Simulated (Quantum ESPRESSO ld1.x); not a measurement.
Question: The mean radii <r> (bohr) of the occupied orbitals of an atom or ion are listed with their occupations. Method: scalar-relativistic Kohn-Sham, LDA (Slater exchange, Perdew-Wang correlation), spin-polarised, spherical densities, point nucleus; computed with ld1.x of Quantum ESPRESSO 7.5.

orbital  occ.      <r>
1s down     1  0.01387
1s up       1  0.01387
2s up       1  0.05825
2s down     1  0.05825
2p up       3  0.05414
2p down     3  0.05414
3s up       1   0.1503
3s down     1   0.1503
3p up       3   0.1543
3p down     3   0.1543
3d up       5   0.1403
3d down     5   0.1403
4s up       1   0.3260
4s down     1   0.3260
4p up       3   0.3509
4p down     3   0.3509
4d up       5   0.3645
4d down     5   0.3644
4f up       7   0.3623
4f down     7   0.3623
5s up       1   0.6819
5s down     1   0.6813
5p up       3   0.7690
5p down     3   0.7679
5d up       5   0.9103
5d down     5   0.9085
6s up       1    1.519
6s down     1    1.523
6p up       3    1.891
6p down     3    1.906
7s up       1    4.208
7s down     1    4.326
5f up       3    1.804

Name the element and its charge. Open shells, if any, are filled with parallel spins first.

Answer: Z = 91, protactinium, charge 0: Pa in [Rn] 5f3 7s2. The 1s radius gives Z: for a bare nucleus <r> = (2 gamma + 1)/(2Z) with gamma = sqrt(1 - (Z/c)^2), 0.01371 bohr for Z = 91, and screening makes it slightly larger (0.01387 here). The occupations add up to 91, and the charge is Z minus that.

Cost: the run behind this needed 1.5 s (wall time) on one thread (processor not recorded).
